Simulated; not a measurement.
Reactions of Cl₂GeH₄SSi, SMILES `Cl[SiH2][S][GeH2][Cl]`.

Computed with an electronic-structure code on PBE0-D4/def2-TZVP structures; ΔE is electronic, products minus reactants. CCSD(T)/CBS adds triple-zeta CCSD(T) − MP2 to the extrapolated MP2 energy (def2 sets, frozen cores). This one scheme is used for every species, atoms too. DFT in def2-TZVPP. No spin–orbit coupling; open shells (•) take unrestricted orbitals. Spin–orbit coupling would lower the free atoms: a little for Cl, S, Si; clearly for Ge. Bonds to Br, Ge are less sure, by a few kJ/mol each and by 10 to 20 or more in all where they break to atoms, as the def2 sets lack core-valence functions. Scalar relativity is left out up to krypton. Each species was taken in one conformer, which may not be the lowest.

```tsv
reaction	CCSD(T)/CBS(def2) (kJ/mol)
`Cl[SiH2][S][GeH2][Cl]` → 2 Cl• + Ge• + 4 H• + S• + Si•	2645
`Cl[SiH2][S][GeH2][Cl]` + HBr → `Cl[SiH2]Br` + `[SH][GeH2][Cl]`	?
`Cl[SiH2][S][GeH2][Cl]` + `C#C` → `C#[C][GeH2][Cl]` + `S[SiH2]Cl`	41
`Cl[SiH2][S][GeH2][Cl]` → `[Cl][GeH]` + `S[SiH2]Cl`	170
`Cl[SiH2][S][GeH2][Cl]` + H₂ → `Cl[SiH2][S][GeH3]` + HCl	59
`Cl[SiH2][S][GeH2][Cl]` + `CN[SiH2]Cl` → `C[N]([SiH2]Cl)[GeH2][Cl]` + `S[SiH2]Cl`	32
`Cl[SiH2][S][GeH2][Cl]` + `CSS` → `SS[SiH2]Cl` + `C[S][GeH2][Cl]`	?
`Cl[SiH2][S][GeH2][Cl]` + CH₃SH → `C[S][GeH2][Cl]` + `S[SiH2]Cl`	3
`Cl[SiH2][S][GeH2][Cl]` + `O[SiH](O)F` → `O[SiH](F)O[SiH2]Cl` + `[SH][GeH2][Cl]`	-52
`Cl[SiH2][S][GeH2][Cl]` + `CO[SiH2]N` → `CO[SiH2]N[SiH2]Cl` + `[SH][GeH2][Cl]`	?
```

**Question.** Fill in the missing values. (Best estimate.)

**Answer.** Computed: `Cl[SiH2][S][GeH2][Cl]` + HBr → `Cl[SiH2]Br` + `[SH][GeH2][Cl]`: -24.3 kJ/mol; `Cl[SiH2][S][GeH2][Cl]` + `CSS` → `SS[SiH2]Cl` + `C[S][GeH2][Cl]`: +17.3 kJ/mol; `Cl[SiH2][S][GeH2][Cl]` + `CO[SiH2]N` → `CO[SiH2]N[SiH2]Cl` + `[SH][GeH2][Cl]`: -4.4 kJ/mol.

Largest T1 diagnostic: 0.013, for `C#C`.

Wall-clock times of runs on species here (2 to 14 atoms): PBE0-D4/def2-TZVPP single point (21 runs), 0.05 to 15 s each on 2 to 4 threads, plus one NVIDIA H100 GPU for 3 of the runs; PBE0-D4/def2-TZVP vibrational analysis (17 runs), 0.15 s to 2.5 min each on 2 to 4 threads. They ran on various AMD EPYC, Arm Neoverse and Intel Xeon processors (where recorded). Some hosts and some GPUs were shared, and the program was a development build.
